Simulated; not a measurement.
Results of a calculation; reference values are marked as such.
Rg, 111 electrons, occupied as [Rn] 5f14 6d10 7s1 (a chosen configuration; the ground configuration is not known).

Level of theory: scalar-relativistic Kohn-Sham, TASK exchange with Perdew-Wang LDA correlation, spin-polarised, spherical densities, finite nucleus; open shells are filled with parallel spins first (spin-orbit coupling, left out, can overturn this in heavy ions); meta-GGA in the generalised Kohn-Sham scheme; Fermi nuclear charge, rms radius 6.05 fm (estimated from 0.836 A^(1/3) + 0.57 fm) (a radial shooting solver on a logarithmic mesh with Libxc functionals).

Energy parts (Ry):
total: -91571.0885
kinetic: 120247.6360
electron-nucleus: -243248.5379
Hartree: 32760.6109
exchange-correlation: -1330.7975

Orbitals (lengths in bohr, moments of r in powers of bohr; <r^-3> diverges for s and p1/2; r(max) is where P^2 peaks):
orbital,occ.,eigenvalue (Ry),r(max),<r^-3>,<r^2>
1s up,1,-13795.87,0.005402,-,0.0001453
1s down,1,-13795.87,0.005402,-,0.0001453
2s up,1,-2799.389,0.03492,-,0.002115
2s down,1,-2799.389,0.03492,-,0.002115
2p up,3,-2117.259,0.03224,111100,0.002182
2p down,3,-2117.259,0.03224,111100,0.002182
3s up,1,-749.5174,0.1010,-,0.01375
3s down,1,-749.5167,0.1010,-,0.01375
3p up,3,-566.9902,0.1093,29180,0.01641
3p down,3,-566.9895,0.1093,29180,0.01641
3d up,5,-453.6285,0.09052,2590,0.01401
3d down,5,-453.6282,0.09052,2590,0.01401
4s up,1,-213.2633,0.2239,-,0.06151
4s down,1,-213.2621,0.2239,-,0.06151
4p up,3,-154.0152,0.2499,8461,0.07752
4p down,3,-154.0136,0.2499,8461,0.07752
4d up,5,-110.7282,0.2527,707.9,0.08365
4d down,5,-110.7267,0.2527,708.0,0.08365
4f up,7,-70.17849,0.2131,165.5,0.07585
4f down,7,-70.17727,0.2131,165.5,0.07585
5s up,1,-54.65838,0.4475,-,0.2393
5s down,1,-54.65680,0.4475,-,0.2392
5p up,3,-34.98436,0.5116,2392,0.3204
5p down,3,-34.98258,0.5116,2392,0.3204
5d up,5,-19.22648,0.5630,176.3,0.4131
5d down,5,-19.22396,0.5630,176.3,0.4131
6s down,1,-9.56259,0.8926,-,1.017
6s up,1,-9.56219,0.8923,-,1.017
5f up,7,-4.71346,0.6253,29.48,0.6229
5f down,7,-4.71140,0.6253,29.48,0.6228
6p down,3,-4.30509,1.086,465.9,1.628
6p up,3,-4.30468,1.086,464.8,1.637
7s up,1,-0.70571,2.147,-,7.023
6d up,5,-0.49494,1.444,17.48,4.017
6d down,5,-0.45234,1.432,18.37,3.840

The highest occupied level is 6d down at -6.154 eV. The spin density at the nucleus is 1664 e/bohr^3 (1s 7, 2s 3, 3s 0, 4s -1, 5s 2, 6s 14, 7s 1640). Summed over all electrons, <r^2> = 76.16 bohr^2, which gives a Langevin (diamagnetic) susceptibility term of -60.3 x 10^-6 cm^3/mol. The density falls to 0.001 e/bohr^3 at r = 4.25 bohr.

Empty levels of this run are not shown, since the potential may be unsettled where no density lies.

Time and hardware: the run behind this needed 0.2 s of wall time on one thread (processor not recorded).
